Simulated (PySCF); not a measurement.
From one molecule to another.

First species: cis-PdH2(SMe2)2, C4H14PdS2 (singlet state).
Geometry (PBE0-D3(BJ)/def2-SVP, Å), atoms numbered from 1 in this order:
```xyz
21
C4H14PdS2 angstrom
Pd     0.9597    0.9655   -0.0397
H      2.4555    1.2477    0.2616
H      1.2185    2.4504   -0.4090
S     -1.3905    0.8885   -0.6614
C     -1.9241    2.5755   -1.0022
C     -2.2767    0.5710    0.8797
H     -1.6564    3.2368   -0.1671
H     -3.0066    2.6031   -1.1955
H     -1.3782    2.8997   -1.8973
H     -2.0009    1.3101    1.6447
H     -3.3632    0.5804    0.7093
H     -1.9686   -0.4256    1.2248
S      0.9247   -1.3558    0.6806
C      2.6272   -1.8732    0.9665
C      0.5405   -2.3124   -0.8024
H      3.2494   -1.6408    0.0917
H      2.6661   -2.9466    1.2036
H      2.9905   -1.2903    1.8224
H      1.2440   -2.0723   -1.6117
H      0.5608   -3.3899   -0.5822
H     -0.4715   -2.0219   -1.1165
```

Second species: C3H11GeNSi.
InChI=1S/C3H11GeNSi/c1-2-3-4-5-6/h2,5H,1,3-4H2,6H3

Levels: CAM-B3LYP/def2-SVPD for HOMO energy, LUMO energy, HOMO–LUMO gap and static isotropic polarisability; TDDFT CAM-B3LYP/def2-SVPD for lowest singlet excitation; TDA CAM-B3LYP/def2-SVPD for lowest triplet excitation (Tamm–Dancoff). Geometries: PBE0-D3(BJ)/def2-SVP. Each species is one conformer at its optimised geometry, gas phase (atoms past krypton carry core potentials, spin–orbit coupling is left out); the electronic structure was computed with PySCF and density fitting.

Dipoles, sizes and rotational constants follow the conformer. The torsions of the flexible species, by atom-mapped SMILES:
- `[CH2:1]=[CH:2][CH2:3][GeH2:4][NH:5][SiH3:6]`: C1–C2–C3–Ge4 99°, C2–C3–Ge4–N5 -54°, C3–Ge4–N5–Si6 -150°

| property | column X | column Y |
| --- | --- | --- |
| HOMO energy | -7.01 eV | -8.31 eV |
| LUMO energy | 0.73 eV | 0.83 eV |
| HOMO–LUMO gap | 7.74 eV | 9.14 eV |
| lowest singlet excitation | 4.21 eV | 6.13 eV |
| lowest triplet excitation (Tamm–Dancoff) | 3.62 eV | 4.17 eV |
| static isotropic polarisability | 134.1 au | 103.4 au |

Which column belongs to which species?

Column X is the first species and column Y the second. The first has 21 atoms and 116 electrons, the second 17 and 82.

How does each property change from the first species to the second?

HOMO energy -1.30 eV; LUMO energy +0.10 eV; HOMO–LUMO gap +1.40 eV; lowest singlet excitation +1.92 eV; lowest triplet excitation (Tamm–Dancoff) +0.55 eV; static isotropic polarisability -30.7 au.

On the first: S1 lies 3.53 eV below the HOMO–LUMO gap; its leading configuration is HOMO→LUMO, weight 0.33, beside HOMO→LUMO+4, weight 0.25. The principal polarisabilities are 110.8, 131.5 and 160.0 au; their mean is the isotropic value. Atoms past krypton carry effective core potentials; spin–orbit coupling is left out.

On the second: The principal polarisabilities are 87.1, 108.2 and 114.8 au; their mean is the isotropic value. S1 lies 3.01 eV below the HOMO–LUMO gap; its leading configuration is HOMO→LUMO+1, weight 0.71. Relativistic effects, spin–orbit coupling among them, are left out although an element past zinc is present.

Of two timed runs behind this (TDDFT CAM-B3LYP/def2-SVPD; inputs of 17 to 21 atoms), the shorter took 4.2 min of wall time and the longer 7.5 min, on one thread of Intel Xeon at 2.5 GHz (where recorded). Some hosts were shared with other jobs.
